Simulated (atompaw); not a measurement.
# Logarithmic derivatives: Sc (Z = 21), PAW (atompaw)

* Element: scandium (Sc)
* Generator: atompaw 4.2.0.5
* Type: PAW
* Functional: PBEsol
* Relativity: scalar-relativistic
* Frozen core: [Ar]
* Valence charge: 3
* Reference configuration: 3d1 4s1.5 4p0.5
* Partial waves: 4s (bound): rc 3.00 bohr; 4s channel at 0.85 Ry: rc 3.00 bohr; 4p (bound): rc 3.00 bohr; 4p channel at 0.3 Ry: rc 3.00 bohr; 3d (bound): rc 2.85 bohr; 3d channel at 0.7 Ry: rc 3.00 bohr
* Local potential: troulliermartins scheme with l = 3 at 0 Ry, radius 2.40 bohr
* Core correction: smooth core density matched at 2.55 bohr
* Augmentation charge: sinc compensation charge, radius 2.45 bohr; PAW radius 3.00 bohr; waves and projectors: custom rrkj gramschmidtortho

The phase is arctan(r·u′/u) with u = r·R(r), unwrapped; energies in Ry, scanned from -2 to 5 Ry. A pole is an energy at which the radial function vanishes at the test radius. The pseudo phase is shifted by a multiple of π to meet the all-electron one at the reference energy, and phase errors are pseudo minus all-electron; the curves can meet again beyond the range given. Levels narrower than the energy grid can be missing from the lists of poles.

```tsv
channel	radius (bohr)	reference energy (Ry)	poles, all-electron	poles, pseudo	unbroken range about the reference energy with phases within 0.05 rad	phase error 1 Ry above the reference energy (rad)
s	3.01	-0.33	1.41	1.41	below 3.8	+0.000
p	3.01	-0.13	2.17	2.31	below 3.4	+0.003
d	3.01	-0.28	-0.08, 3.39	-0.08, 2.66	below 1.2	-0.000
```

Note: ghost state, extra bound levels that the all-electron valence spectrum of the same l lacks: p at -1.53 eV. A true bound ghost makes a file unfit for plane-wave use.

Phases in the p channel:

```
E (Ry)  all-electron  pseudo
 -2.00         1.341   1.320
 -1.52         1.288   1.278
 -1.04         1.214   1.210
 -0.56         1.076   1.074
 -0.08         0.696   0.697
  0.40        -0.479  -0.478
  0.88        -1.202  -1.198
  1.36        -1.420  -1.413
  1.84        -1.523  -1.512
  2.32        -1.589  -1.572
  2.80        -1.645  -1.618
  3.28        -1.703  -1.660
  3.76        -1.781  -1.704
  4.24        -1.923  -1.760
  4.72        -2.340  -1.847
```

Run time: the atompaw run behind this took 18 s (wall time) on one thread (processor not recorded).
